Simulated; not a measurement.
`CCCCCCCCCC[SeH]` with charge -1. The state is a doublet with charge -1. Geometry PBE-D4/def2-SVP; atoms count from 1.

```xyz
33

C    -0.4820   -0.7685   -5.2186
C    -0.6655   -0.2531   -3.7905
C     0.3291    0.8497   -3.4093
C     0.1477    1.4192   -1.9955
C     0.4161    0.4291   -0.8571
C     0.2818    1.0376    0.5418
C     0.5227    0.0391    1.6753
C     0.3433    0.6434    3.0695
C     0.5935   -0.3368    4.2245
C    -0.2061   -1.6462    4.1564
Se   -2.1544   -1.4154    3.8957
H     0.5336   -1.1941   -5.3655
H    -0.6045    0.0469   -5.9635
H    -1.2146   -1.5630   -5.4696
H    -0.5747   -1.1004   -3.0775
H    -1.7015    0.1336   -3.6606
H     1.3664    0.4547   -3.5154
H     0.2462    1.6755   -4.1527
H    -0.8863    1.8218   -1.8928
H     0.8209    2.2973   -1.8722
H     1.4391    0.0020   -0.9792
H    -0.2789   -0.4365   -0.9312
H     0.9793    1.9037    0.6359
H    -0.7422    1.4621    0.6563
H    -0.2162   -0.7909    1.5824
H     1.5389   -0.4102    1.5693
H    -0.7143    0.9807    3.1564
H     0.9995    1.5391    3.1844
H     1.6861   -0.5779    4.2747
H     0.3416    0.1783    5.1783
H     0.1861   -2.2921    3.3411
H    -0.0859   -2.2007    5.1159
H    -2.2445   -1.9280    5.8932
```

The highest occupied level of the relaxed charge -1 doublet lies above zero (up to 1.55 eV). By energy differences it is unbound by 1.27 eV (each at its own geometry, against the charge 0 singlet, at PBE0-D4/def2-SVP) and held by the finite basis. In the doublet geometry the species has come apart into loosely held pieces.

Q: Estimate the Mulliken populations of the heavy atoms from the PBE0/def2-SVP orbitals of the program.

A: 
| atom | charge (e) | spin (α − β) |
| --- | --- | --- |
| C1 | -0.08 | 0.00 |
| C2 | -0.12 | 0.00 |
| C3 | -0.06 | 0.00 |
| C4 | -0.04 | 0.00 |
| C5 | -0.08 | 0.00 |
| C6 | -0.05 | 0.00 |
| C7 | -0.06 | 0.00 |
| C8 | -0.05 | 0.01 |
| C9 | 0.01 | -0.01 |
| C10 | -0.14 | -0.02 |
| Se11 | -0.46 | 0.30 |
Mulliken values depend strongly on the basis.

Q: Where does the spin sit?

A: Summed by element: C -0.02, Se 0.30, H 0.72, of 1 unpaired in all. Largest on single atoms: H33 0.63, Se11 0.30, H32 0.05.

Q: And the Mayer bond orders between heavy atoms (over 0.3)?

A: C1–C2 1.09 (1.53 Å); C2–C3 1.06 (1.53 Å); C3–C4 1.08 (1.53 Å); C4–C5 1.06 (1.53 Å); C5–C6 1.07 (1.53 Å); C6–C7 1.07 (1.53 Å); C7–C8 1.07 (1.53 Å); C8–C9 1.07 (1.54 Å); C9–C10 1.04 (1.54 Å); C10–Se11 1.05 (1.98 Å).
